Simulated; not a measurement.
Input (r2SCAN/def2-TZVP):

Input:
```yaml
crystal:
  periodic: [false, false, false]
  atoms:
    - {symbol: K, position_ang: [-0.00000000, -0.00000000, -0.70776611]}
    - {symbol: F, position_ang: [0.00000000, 0.00000000, 1.49417289]}
basis:
  gaussian:
    orbitals: def2-TZVP
hamiltonian:
  xc: {name: r2SCAN}
relax: {f_tol: 0.003, max_steps: 100}
```

Output:

```
Functional definition: r2SCAN
integrals: 0.02 GiB planned
481 factors; their error is unknown
mean field: 0.13 GiB planned
mean field evaluation 1: about -19037.2509 eV, gradient 5.4e1 eV
mean field evaluation 2: about -18726.8595 eV, gradient 1.8e2 eV
mean field evaluation 4: about -19041.5414 eV, gradient 1.6e1 eV
mean field evaluation 8: about -19041.9813 eV, gradient 1.2e-1 eV
mean field evaluation 16: about -19041.9813 eV, gradient 2.9e-5 eV
mean field -19041.98127331 eV, -699.7799046756 hartree, gradient 2.9e-5 eV, S^2 0.000000; 0 other end points of the search recorded, 0 dependent functions left out
the calculation of the forces begins
reference -19041.98131499 eV, -699.7799062075 hartree; 14, 14 occupied and 50, 50 virtual orbitals, 481 factors
relax step   1: F+E_penalty+E_count = -19041.98127331 eV  Δ(F+E_penalty+E_count) = +0.000e0 eV  max|allowed force component| = 7.020e-2 eV/Å  Δτ_max = 0.0000 Å  (26 SCF iters, accepted)
these checks for a lower state are left out or cut short: starts, cluster_reference, orbital_swaps, neighbouring_geometries, increment
integrals: 0.02 GiB planned
481 factors; their error is unknown
mean field: 0.13 GiB planned
mean field -19041.98156927 eV, -699.7799155521 hartree, gradient 2.0e-5 eV, S^2 0.000000; 0 other end points of the search recorded, 0 dependent functions left out
the calculation of the forces begins
reference -19041.98161043 eV, -699.7799170644 hartree; 14, 14 occupied and 50, 50 virtual orbitals, 481 factors
relax step   2: F+E_penalty+E_count = -19041.98156927 eV  Δ(F+E_penalty+E_count) = -2.960e-4 eV  max|allowed force component| = 3.365e-3 eV/Å  Δτ_max = 0.0040 Å  (26 SCF iters, accepted)
these checks for a lower state are left out or cut short: starts, cluster_reference, orbital_swaps, neighbouring_geometries, increment
integrals: 0.02 GiB planned
481 factors; their error is unknown
mean field: 0.13 GiB planned
mean field -19041.98156994 eV, -699.7799155765 hartree, gradient 2.6e-5 eV, S^2 0.000000; 0 other end points of the search recorded, 0 dependent functions left out
the calculation of the forces begins
reference -19041.98161107 eV, -699.7799170879 hartree; 14, 14 occupied and 50, 50 virtual orbitals, 481 factors
relax step   3: F+E_penalty+E_count = -19041.98156994 eV  Δ(F+E_penalty+E_count) = -6.660e-7 eV  max|allowed force component| = 2.450e-6 eV/Å  Δτ_max = 0.0002 Å  (17 SCF iters, accepted)
integrals: 0.02 GiB planned
481 factors; their error is unknown
mean field: 0.13 GiB planned
mean field evaluation 32: about -19037.2482 eV, gradient 5.4e1 eV
mean field -19041.98156994 eV, -699.7799155765 hartree, gradient 2.6e-5 eV, S^2 0.000000; 1 other end points of the search recorded, 0 dependent functions left out
the calculation of the forces begins
reference -19041.98161107 eV, -699.7799170879 hartree; 14, 14 occupied and 50, 50 virtual orbitals, 481 factors
Total energy: -19041.98161107 eV, -699.7799170879 hartree
Atom 0 at     0.000000    -0.000000    -0.703566 Å, force    -0.000000     0.000000    -0.000002 eV/Å
Atom 1 at    -0.000000     0.000000     1.489973 Å, force     0.000000    -0.000000     0.000002 eV/Å
Dipole moment:    -0.000000     0.000000    -1.775267 e Å
```
